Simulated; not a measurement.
Someone proposes this structure and relaxes it. SiHF, start shape: bent 120.

```xyz
3

Si     0.0737     0.0000    -0.5074
H      1.2813     0.0000     0.1898
F     -1.3550     0.0000     0.3175
```
Charge 0, spin multiplicity 1.

**Question.** Does this structure survive relaxation with r2SCAN/def2-TZVP, restricted, and what comes out?

**Answer.** After 5 energy evaluations the energy has fallen by 0.69 eV and the intended bonds are there, in a shape that is bent, 96°. The end point (Cs): minimum.

Final distances Si1–H2 1.541 Å, Si1–F3 1.614 Å; angles at Si1 96°.

Bonds are judged by distance (1.2 times the sum of covalent radii, 1.32 for bridging hydrogen, 1.5 where pieces are held stiffly; atoms across a flat four-ring of two O, N, S or halogen bridges, and doubly bridged s-block atoms, are not joined).
